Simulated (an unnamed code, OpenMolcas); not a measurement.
**C3H2F4 (2,3,3,3-tetrafluoropropene): methods side by side**

C3H2F4: 9 atoms, total charge 0, spin state singlet. SMILES: `C=C(F)C(F)(F)F`. The coordinates come from a PBE0-D4/def2-TZVP relaxation.

```xyz
9

C     0.1413   -0.9422    1.0736
C    -0.0347   -0.5257   -0.1617
F    -0.2258   -1.3531   -1.1860
C    -0.0505    0.9093   -0.6152
F    -1.2189    1.2168   -1.1842
F     0.1433    1.7397    0.4076
F     0.9056    1.1340   -1.5198
H     0.1361   -1.9994    1.3020
H     0.2922   -0.2257    1.8668
```

Each level gives the energy change with the C2–C4 bond stretched from 1.505 to 1.956 Å (eV). The values are calculated.

```json
{"level": "HF/def2-SVP (unrestricted)", "kind": "Hartree–Fock", "program": "OpenMolcas", "value (eV)": "1.94"}
{"level": "BLYP/def2-SVP (restricted)", "kind": "GGA", "program": "unnamed code", "value (eV)": "1.19", "CPU time (all runs)": "16 s"}
{"level": "TPSS/def2-SVP (restricted)", "kind": "meta-GGA", "program": "OpenMolcas", "value (eV)": "1.29"}
{"level": "M06-2X/def2-SVP (restricted)", "kind": "hybrid meta-GGA", "program": "OpenMolcas", "value (eV)": "1.62"}
{"level": "PBE0/def2-SVP (restricted)", "kind": "global hybrid", "program": "OpenMolcas", "value (eV)": "1.57"}
{"level": "CAM-B3LYP/def2-SVP (restricted)", "kind": "range-separated hybrid", "program": "unnamed code", "value (eV)": "1.61", "CPU time (all runs)": "21 s"}
{"level": "wB97X/def2-SVP (restricted)", "kind": "range-separated hybrid", "program": "unnamed code", "value (eV)": "1.62", "CPU time (all runs)": "66 s"}
{"level": "MP2/def2-SVP (restricted)", "kind": "perturbation theory", "program": "unnamed code", "value (eV)": "1.62", "CPU time (all runs)": "10 s"}
```

The first shape isn't each level's own minimum. The values span 1.19 to 1.94 eV. Times are those of the runs behind each value, whatever else they computed, on shared processors of several kinds: orders of magnitude only.

Hardware for the timed runs behind this: one thread of AMD EPYC 7R43 (Zen 3) or Arm Neoverse V2. The hosts were shared with other jobs. The unnamed code was a development build.
